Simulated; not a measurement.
H2ClSi, charge +1, singlet, geometry from GFN2-xTB (a state made from the parent by changing its charge); MP2/6-311G** run with an electronic-structure code.

The program was given this input:
Input:
```yaml
crystal:
  periodic: [false, false, false]
  atoms:
    - {symbol: Si, position_ang: [-0.94269567, 0.01012546, -0.02707879]}
    - {symbol: Cl, position_ang: [0.98099277, -0.01053681, 0.02817887]}
    - {symbol: H, position_ang: [-1.72598901, 1.23865864, -0.06654742]}
    - {symbol: H, position_ang: [-1.75314884, -1.20128934, -0.03339030]}
basis:
  gaussian:
    orbitals: 6-311G__.json
total_charge: 1
magnetization: {spin_polarized: false}
correlation: {method: mp2, electrons: outside_noble_gas}
accuracy: high
```
The basis file holds 6-311G** in the JSON format of the Basis Set Exchange.

Question: Predict the main parts of the log of this run.

Answer: 
```
Functional definition: HF
1078 factors; integrals over basis functions are off by at most 4.4e-9 eV
mean field evaluation 1: about -20388.7296 eV, gradient 2.3e1 eV
mean field evaluation 2: about -20388.7338 eV, gradient 2.3e1 eV
mean field evaluation 4: about -20390.2553 eV, gradient 1.4e0 eV
mean field evaluation 8: about -20390.2658 eV, gradient 5.5e-5 eV
mean field -20390.26583394 eV, -749.3284483788 hartree, gradient 2.5e-8 eV, S^2 0.000000; 0 other end points of the search recorded, 0 dependent functions left out
10 core orbitals not correlated
reference -20390.26583394 eV, -749.3284483788 hartree; 6, 6 occupied and 50, 50 virtual orbitals, 1078 factors
second order -5.97905949 eV of doubles, -0.00000000 eV of singles
Total energy: -20396.24489343 eV, -749.5481747624 hartree
```
